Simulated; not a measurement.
A set of 12 reactions (atomization), with CCSD(T)/CBS values in kJ/mol:

```json
{"reaction": "`C[C](=S)[ZnH]` → 2 C• + 4 H• + S• + Zn (atom)", "ΔE": "2579.3"}
{"reaction": "`CC1[NH][AlH][O]1` → Al• + 2 C• + 6 H• + N• + O•", "ΔE": "4179.5"}
{"reaction": "`[CH2]1[SiH2][CH2][GaH]1` → 2 C• + Ga• + 7 H• + Si•", "ΔE": "3695.6"}
{"reaction": "`[NH][Si](O)(O)O`• → 4 H• + N• + 3 O• + Si•", "ΔE": "3505.3"}
{"reaction": "`CC(=O)O[Si](Cl)(Cl)OC(C)=O` → 4 C• + 2 Cl• + 6 H• + 4 O• + Si•", "ΔE": "7431.4"}
{"reaction": "`N[AsH]CO` → As• + C• + 6 H• + N• + O•", "ΔE": "3298.8"}
{"reaction": "`CSCCS` → 3 C• + 8 H• + 2 S•", "ΔE": "4693.3"}
{"reaction": "`S[SiH2][GaH][I]` → Ga• + 4 H• + I• + S• + Si•", "ΔE": "2105.0"}
{"reaction": "`[F][Zn][C]1=CC1` → 3 C• + F• + 3 H• + Zn (atom)", "ΔE": "3030.8"}
{"reaction": "`C[CH]1[O][SbH]1` → 2 C• + 5 H• + O• + Sb•", "ΔE": "3161.8"}
{"reaction": "`N=C([SiH3])CN` → 2 C• + 8 H• + 2 N• + Si•", "ΔE": "4654.1"}
{"reaction": "`[OH][GeH]([Cl])[GeH3]` → Cl• + 2 Ge• + 5 H• + O•", "ΔE": "2625.1"}
```

Computed with an electronic-structure code on PBE0-D4/def2-TZVP structures; ΔE is electronic, products minus reactants. CBS: MP2 limit from def2 TZ/QZ plus the TZ coupled-cluster correction, frozen cores. This one scheme is used for every species, atoms too. For atomizations the MP2-based limit and the directly extrapolated one differ by several kJ/mol either way, and by 10 to 25 for some Ge, Se and Sn compounds, so smaller differences from it don't rank the levels. DFT in def2-TZVPP. B3LYP here is the variant with VWN-RPA as its local correlation; programs differ in this. No spin–orbit coupling; open shells (•) take unrestricted orbitals. Spin–orbit coupling would lower the free atoms: a little for Al, C, Cl, F, O, S, Si; clearly for Ga, Ge; strongly for I. Elements past krypton have def2 core potentials. For As, Ga, Ge, I, Sb outer-core shells are correlated without core-valence functions, so the limit isn't a true one: a few kJ/mol of doubt a bond, and 10 to 20 or more in all where bonds break to atoms. Scalar relativity is left out up to krypton. Each species was taken in one conformer, which may not be the lowest.

Give the mean, mean absolute and largest difference (level minus CCSD(T)/CBS, kJ/mol) for: revPBE-D4, B97M-V, B3LYP-D4, r2SCAN0-D4, BHLYP-D4, CAM-B3LYP-D4, PBE-QIDH, BLYP, r2SCAN, HF/def2-TZVPP, SCS-MP2/def2-TZVPP, HF/def2-QZVPP, SCS-MP2/def2-QZVPP, HF/CBS(def2). (An estimate is asked.)

Computed: 
```json
{"level": "revPBE-D4", "mean": "-21.9", "mean absolute": "31.0", "largest": "-87.6"}
{"level": "B97M-V", "mean": "10.6", "mean absolute": "14.3", "largest": "41.2"}
{"level": "B3LYP-D4", "mean": "-16.5", "mean absolute": "23.3", "largest": "-51.3"}
{"level": "r2SCAN0-D4", "mean": "-60.0", "mean absolute": "60.0", "largest": "-117.0"}
{"level": "BHLYP-D4", "mean": "-136.8", "mean absolute": "136.8", "largest": "-323.2"}
{"level": "CAM-B3LYP-D4", "mean": "2.1", "mean absolute": "17.1", "largest": "-43.0"}
{"level": "PBE-QIDH", "mean": "-31.3", "mean absolute": "36.0", "largest": "-82.5"}
{"level": "BLYP", "mean": "-68.0", "mean absolute": "68.0", "largest": "-127.8"}
{"level": "r2SCAN", "mean": "3.5", "mean absolute": "16.7", "largest": "47.4"}
{"level": "HF/def2-TZVPP", "mean": "-1113.7", "mean absolute": "1113.7", "largest": "-2168.9"}
{"level": "SCS-MP2/def2-TZVPP", "mean": "-59.8", "mean absolute": "59.8", "largest": "-86.1"}
{"level": "HF/def2-QZVPP", "mean": "-1107.2", "mean absolute": "1107.2", "largest": "-2156.8"}
{"level": "SCS-MP2/def2-QZVPP", "mean": "11.3", "mean absolute": "18.5", "largest": "59.6"}
{"level": "HF/CBS(def2)", "mean": "-1106.2", "mean absolute": "1106.2", "largest": "-2155.0"}
```

The largest T1 diagnostic in the set is 0.019, for `C[C](=S)[ZnH]` (customary mark 0.02).

CCSD(T)/CBS is a level of theory with its own doubt, and the functionals carry their triple-zeta basis error, so these figures describe this set and don't rank the functionals.

Wall-clock times of runs on species here (8 to 17 atoms): revPBE-D4/def2-TZVPP single point (12 runs), 1.1 to 4 s each on 4 threads, plus one NVIDIA H100 GPU for one of the runs; PBE0-D4/def2-TZVPP single point (12 runs), 1.9 to 5.5 s each on 4 threads, plus one NVIDIA H100 GPU for one of the runs; CAM-B3LYP-D4/def2-TZVPP single point (12 runs), 2.1 to 7 s each on 4 threads, plus one NVIDIA H100 GPU for one of the runs; B97M-V/def2-TZVPP single point (12 runs), 3.9 to 13 s each on 4 threads, plus one NVIDIA H100 GPU for one of the runs; PBE0-D4/def2-TZVP relaxation (12 runs), 16 s to 2.1 min each on 4 threads, plus one NVIDIA H100 GPU for one of the runs; PBE0-D4/def2-TZVP vibrational analysis (11 runs), 83 s to 2.8 min each on 4 threads. They ran on various AMD EPYC, Arm Neoverse and Intel Xeon processors. The hosts and some GPUs were shared, and the program was a development build.
